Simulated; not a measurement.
Reactions of `CCCC1CCCCC1`.

Calculated with an electronic-structure code (gas phase, PBE0-D4/def2-TZVP geometries, no zero-point term in ΔE). CCSD(T)/CBS adds triple-zeta CCSD(T) − MP2 to the extrapolated MP2 energy (def2 sets, frozen cores). This one scheme is used for every species. Functionals use def2-TZVPP. For Se outer-core shells are correlated without core-valence functions, which leaves a few kJ/mol of doubt a bond. Scalar relativity is left out up to krypton. One conformer a species, not always the lowest.

```
                                                                  reaction  HF/CBS(def2) (kcal/mol)  r2SCAN-D4 (kcal/mol)  B2PLYP (kcal/mol)  MP2/CBS(def2) (kcal/mol)
                                 `CCCC1CCCCC1` + H₂S → `CCS` + `CC1CCCCC1`                     -2.3                  -0.9               -1.4                       0.1
                           `CCCC1CCCCC1` + ethanol → `CCCCCO` + `C1CCCCC1`                      4.7                   6.5                5.7                       7.4
                      `CCCC1CCCCC1` + `NC[SeH]` → `C[Se]CN` + `CCC1CCCCC1`                     -4.3                  -6.2               -5.8                      -5.4
                               `CCCC1CCCCC1` + `BO` → `CCCBO` + `C1CCCCC1`                     -6.1                  -5.9               -5.7                      -3.2
                              `CCCC1CCCCC1` + HCl → `ClC1CCCCC1` + propane                     -2.6                  -0.9               -1.5                       0.9
                  `CCCC1CCCCC1` + `O[SiH2]F` → `CC[SiH](O)F` + `CC1CCCCC1`                    -12.7                 -13.4              -12.7                     -11.2
`CCCC1CCCCC1` + `[SiH3][SiH2][SeH]` → `C[SiH]([SiH3])[SeH]` + `CCC1CCCCC1`                    -11.6                 -13.1              -12.4                     -12.9
```

(1) Give the CCSD(T)/CBS values in the same order. (Estimate.)

Largest T1 diagnostic: 0.014, for `BO`.

Results:

(1) The calculation gave: 0.4, 6.7, -4.6, -4.0, 1.0, -11.4, -12.1 kcal/mol.

Wall-clock times of runs on species here (2 to 27 atoms): PBE0-D4/def2-TZVPP single point (19 runs), 0.2 to 17 s each on 2 to 5 threads, plus one NVIDIA H100 GPU for 6 of the runs; PBE0-D4/def2-TZVP vibrational analysis (10 runs), 1.5 s to 3 min each on 2 to 4 threads. They ran on various AMD EPYC, Arm Neoverse and Intel Xeon processors (where recorded). Some hosts and some GPUs were shared with other jobs. The program was a development build.
